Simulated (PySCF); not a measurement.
# [Nd(Cp)2]+ at several levels of theory

Computed with PySCF 2.14.0 (density fitting, no spin-orbit coupling) at the geometry relaxed with TPSS:

```xyz
21
[Nd(Cp)2]+ (singlet in the valence; each metal's 4f electrons, 3 of them, lie in its core potential, out of spins and levels)
Nd    0.4704    0.6890    0.0009
C    -0.1435    0.9963    2.6206
C    -1.2231    0.2716    2.0263
C    -0.7364   -1.0158    1.6515
C     0.6470   -1.0806    1.9948
C     1.0098    0.1620    2.6015
H    -0.2059    1.9968    3.0595
H    -2.2580    0.6155    1.9385
H    -1.3296   -1.8265    1.2242
H     1.2951   -1.9546    1.8808
H     1.9889    0.4094    3.0228
C    -0.0277   -1.2607   -1.7347
C    -1.1882   -0.4246   -1.7533
C    -0.8264    0.8132   -2.3623
C     0.5551    0.7501   -2.7128
C     1.0448   -0.5347   -2.3307
H     0.0121   -2.2969   -1.3892
H    -2.1911   -0.7106   -1.4256
H    -1.5028    1.6491   -2.5665
H     1.1213    1.5236   -3.2402
H     2.0563   -0.9141   -2.5061
```

```tsv
level	basis	state	HOMO (eV)	gap (eV)	charge on Nd1 (e)	population of f-type functions on Nd1 (polarisation alone where 4f lies in the core)	dipole about the centre of mass (D)	largest force component (eV/Å)
TPSS	Nd lcecp-1-SVP with ECP49, C def2-SVP, H def2-SVP	singlet	-9.88	3.21	0.94	0.04	2.94	0.02
TPSSh	the same	singlet	-10.27	3.91	1.00	0.05	3.02	0.12
BLYP	the same	singlet	-9.67	2.88	0.73	0.05	2.82	0.27
CAM-B3LYP	the same	singlet	-12.01	6.87	0.94	0.05	3.21	0.43
```

In the lcecp rows the 4f levels are missing from HOMO and gap, and the state counts the valence alone.

Charges are Mulliken's, which hang on the basis. The relaxation used the grid (50, 194), these runs (75, 302) or, all-electron (x2c bases, spin-free X2C Hamiltonian), (99, 590).

(1) What does HF with Nd lcecp-1-SVP with ECP49, C def2-SVP, H def2-SVP give here?

No frequency check is given that shows the relaxed geometry to be a minimum. An lcecp potential fixes the number of 4f electrons, so in runs with it no electron can move into or out of that shell.

Results:

(1) state singlet, HOMO (eV) -12.71, gap (eV) 9.33, charge on Nd1 (e) 1.38, population of f-type functions on Nd1 (polarisation alone where 4f lies in the core) 0.05, dipole about the centre of mass (D) 3.60, largest force component (eV/Å) 0.49. Time: 15 s on 4 threads of AMD EPYC 7R43 64-Core Processor (Zen 3) (shared host), from an already converged density.
